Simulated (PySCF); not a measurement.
Choosing a molecule for a target property.

Each SMILES stands for a single optimised conformer of the isolated species, non-relativistic unless stated; the electronic structure was computed with PySCF and density fitting.

Dipoles, sizes and rotational constants follow the conformer. The torsions of the flexible species, by atom-mapped SMILES:
- `[CH2:1]=[CH:2][C@@H:3]1[CH:4]=[C:5]([F:6])[C@H:7]1[F:8]`: C1–C2–C3–C4 -134°
- `[CH2:1]=[CH:2]/[CH:3]=[CH:4]/[CH:5]=[C:6]([F:7])[F:8]`: C1–C2–C3–C4 180°, C3–C4–C5–C6 180°
- `[CH2:1]=[CH:2]/[C:3]([F:4])=[CH:5]/[CH:6]=[CH:7]\[F:8]`: C1–C2–C3–F4 0°, C3–C5–C6–C7 180°
- `[F:1]/[CH:2]=[C:3]1[CH:4]=[C:5]\1[CH2:6][CH2:7][F:8]`: C4–C5–C6–C7 0°, C5–C6–C7–F8 -68°
- `[CH2:1]=[CH:2]/[CH:3]=[CH:4]\[CH:5]=[C:6]([F:7])[F:8]`: C1–C2–C3–C4 180°, C3–C4–C5–C6 180°
- `[F:1][CH2:2][C:3]#[C:4]/[CH:5]=[CH:6]\[CH2:7][F:8]`: C5–C6–C7–F8 -151°

The conformers of `F[C@]12C=C[C@](F)(C1)C2` aren't listed.

(1) Wanted: electronic spatial extent ⟨r²⟩ about the centre of nuclear charge below 1030 bohr² (CAM-B3LYP/def2-SVPD) and lowest triplet excitation (Tamm–Dancoff) above 5 eV (TDA CAM-B3LYP/def2-SVPD), at GFN2-xTB geometries. Which candidate meets both?
A. `C#C[C@]1(F)C[C@@H](F)C1`
B. `C[C@H]1C(F)=C/C1=C/F`
C. `C=C[C@@H]1C=C(F)[C@H]1F`
D. `C=C/C=C/C=C(F)F`

(2) Wanted: HOMO–LUMO gap between 9 eV and 9.6 eV (CAM-B3LYP/def2-SVPD) and lowest singlet excitation above 5.9 eV (TDDFT CAM-B3LYP/def2-SVPD), at GFN2-xTB geometries. Which candidate meets both?
A. `C[C@H]1C(F)=C/C1=C/F`
B. `C=C[C@@H]1C=C(F)[C@H]1F`
C. `C/C(F)=C1\C=C(F)C1`
D. `F[C@]12C=C[C@](F)(C1)C2`
E. `FCCC1C(=C/F)/C=1`
F. `C=C/C(F)=C/C=C\F`
G. `C=C/C=C/C=C(F)F`

(3) Wanted: smallest rotational constant above 0.9 GHz (GFN2-xTB) and static isotropic polarisability below 68 au (CAM-B3LYP/def2-SVPD), at GFN2-xTB geometries. Which candidate meets both?
A. `C=C/C=C/C=C(F)F`
B. `C(/C=C\C=C)=C(F)F`
C. `[C@H]1(C[C@@](F)(C#C)C1)F`
D. `C=C[C@@H]1C=C(F)[C@H]1F`

(4) Wanted: HOMO energy below -8.8 eV (CAM-B3LYP/def2-SVPD) and dipole moment above 2.4 D (CAM-B3LYP/def2-SVPD), at GFN2-xTB geometries. Which candidate meets both?
A. `C=C/C=C/C=C(F)F`
B. `F/C=C1C=C\1CCF`
C. `C1(/C=C([C@@H]1C)F)=C\F`
D. `FCC#C/C=C\CF`
E. `C#C[C@]1(F)C[C@@H](F)C1`
F. `C=C[C@@H]1C=C(F)[C@H]1F`

Answers

(1) A. Computed values:
```csv
species,electronic spatial extent ⟨r²⟩ about the centre of nuclear charge,lowest triplet excitation (Tamm–Dancoff)
C#C[C@]1(F)C[C@@H](F)C1,960 bohr²,5.36 eV
C[C@H]1C(F)=C/C1=C/F,1020 bohr²,3.47 eV
C=C[C@@H]1C=C(F)[C@H]1F,1044 bohr²,4.38 eV
C=C/C=C/C=C(F)F,1594 bohr²,2.60 eV
```

(2) D. Computed values:
```csv
species,HOMO–LUMO gap,lowest singlet excitation
C=C/C(F)=C/C=C\F,6.93 eV,4.85 eV
C=C/C=C/C=C(F)F,7.08 eV,5.01 eV
FCCC1C(=C/F)/C=1,7.86 eV,4.61 eV
C/C(F)=C1\C=C(F)C1,8.45 eV,5.83 eV
C[C@H]1C(F)=C/C1=C/F,8.58 eV,5.95 eV
F[C@]12C=C[C@](F)(C1)C2,9.47 eV,6.28 eV
C=C[C@@H]1C=C(F)[C@H]1F,9.68 eV,6.75 eV
```

(3) C. Computed values:
```
                  species  smallest rotational constant  static isotropic polarisability
          C=C/C=C/C=C(F)F                     0.643 GHz                          91.2 au
        C(/C=C\C=C)=C(F)F                     0.702 GHz                          88.5 au
  C=C[C@@H]1C=C(F)[C@H]1F                     1.074 GHz                          69.8 au
[C@H]1(C[C@@](F)(C#C)C1)F                     1.222 GHz                          66.7 au
```

(4) F. Computed values:
```csv
species,HOMO energy,dipole moment
C#C[C@]1(F)C[C@@H](F)C1,-9.63 eV,2.30 D
C=C[C@@H]1C=C(F)[C@H]1F,-9.12 eV,2.48 D
FCC#C/C=C\CF,-8.49 eV,2.80 D
C1(/C=C([C@@H]1C)F)=C\F,-7.93 eV,0.77 D
C=C/C=C/C=C(F)F,-7.51 eV,1.51 D
F/C=C1C=C\1CCF,-7.26 eV,4.11 D
```

Cost: 10 timed runs behind this (TDDFT CAM-B3LYP/def2-SVPD; inputs of 14 atoms) needed 41 to 86 s of wall time each (median 68 s), on one thread of various Arm Neoverse processors. The hosts were shared, so the times are rough.
